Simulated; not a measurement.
Consider the redistribution: `CN[Si](F)(Cl)OC` + `N[SiH]([SiH3])Cl` → `CO[Si](F)(Cl)Cl` + `CN[SiH](N)[SiH3]`.

Program: an electronic-structure code. Geometries: PBE0-D4/def2-TZVP. ΔE: electronic, gas phase. CCSD(T)/CBS adds triple-zeta CCSD(T) − MP2 to the extrapolated MP2 energy (def2 sets, frozen cores). Each species was taken in one conformer, which may not be the lowest.

```csv
level,ΔE (eV)
HF/def2-TZVPP,0.38
SCS-MP2/def2-TZVPP,0.32
MP2/CBS(def2),0.32
CCSD/CBS(def2),0.34
```

(1) What does CCSD(T)/CBS give? (Best estimate.)

Largest T1 diagnostic among the species: 0.011.

Answers

(1) Computed: +0.33 eV. The listed levels differ from it by 0.05, -0.01, -0.01, 0.01 eV.

In def2-TZVPP, CCSD(T) changes the Hartree–Fock value by −0.06 eV (the triples alone add −0.01 eV) and MP2 changes it by −0.06 eV.

CCSD(T)/CBS has its own doubt, a few kJ/mol and more with outer-core shells, so smaller differences from it don't rank the levels.

Wall-clock times of runs on species here: PBE0-D4/def2-TZVP vibrational analysis (2 runs), 1.7 to 3.4 min each. They ran on 2 to 4 threads (processor not recorded). Development build of the program.
